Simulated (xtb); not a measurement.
xtb input (GFN2-xTB):

```bash
xtb mol.xyz --gfn 2 --ohess tight --chrg -1 --uhf 0
```
mol.xyz:
```
5

C     -1.37619341     0.18270098    -0.04523784
C     -0.05635668     0.15387354    -0.03850646
C      1.10715299     0.22515888     0.02619382
O      2.32055730     0.24469715     0.09082379
H     -1.93449891    -0.79366473    -0.04928220
```

End of the output:

```
optimized geometry written to: xtbopt.xyz

           -------------------------------------------------
          | TOTAL ENERGY              -11.037980653526 Eh   |
          | TOTAL ENTHALPY            -11.010685241886 Eh   |
          | TOTAL FREE ENERGY         -11.041499711917 Eh   |
          | GRADIENT NORM               0.000238448406 Eh/α |
          | HOMO-LUMO GAP               0.977483602197 eV   |
           -------------------------------------------------

------------------------------------------------------------------------
------------------------------------------------------------------------
 total:
 SCF:
 ANC optimizer:
 analytical hessian:
```
